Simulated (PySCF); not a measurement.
C₂H₇MgNO (SMILES C[N](C)[Mg][OH]), singlet, geometry from GFN2-xTB (such geometries of metal compounds can be far from the true shape).

Here is a job for PySCF.
```python
from pyscf import gto, scf, dft, solvent

mol = gto.Mole()
mol.atom = '''
    Mg    0.28127382    0.64091694   -1.04204100
    O     1.84991306    0.96613139   -0.41869814
    H     2.71250343    1.35780111   -0.49743233
    N    -0.91319110   -0.40873840    0.07165394
    C    -1.21366878    0.24860502    1.31424671
    C    -0.40578288   -1.73163651    0.31435016
    H    -1.97766872   -0.33173794    1.84794564
    H    -0.33959216    0.34001289    1.97916562
    H    -1.60741060    1.24656560    1.11269086
    H     0.50879236   -1.73949642    0.92914514
    H    -1.16930472   -2.31315135    0.84745737
    H    -0.19286223   -2.22069064   -0.63805393
'''
mol.basis = '6-31g'
mol.verbose = 4
mol.build()

mf = dft.RKS(mol)
mf.xc = 'm062x'
mf = mf.PCM()
mf.with_solvent.method = 'IEF-PCM'
mf.with_solvent.eps = 35.688
mf.with_solvent.lebedev_order = 11
mf.kernel()
```

Question: What total energy does M062X/6-31G, IEF-PCM(acetonitrile) (PySCF) give?

Answer: -410.3123 Eh

Question: What is the computed nuclear repulsion energy (M062X/6-31G, IEF-PCM(acetonitrile))?

Answer: 208.4481 Eh

Question: What is the computed dipole moment (M062X/6-31G, IEF-PCM(acetonitrile))?

Answer: 6.14 D

Question: Predict the number of basis functions from M062X/6-31G, IEF-PCM(acetonitrile).

Answer: 63

Question: Roughly what does it cost on one core?

Answer: about 22 core-seconds (a rough figure).
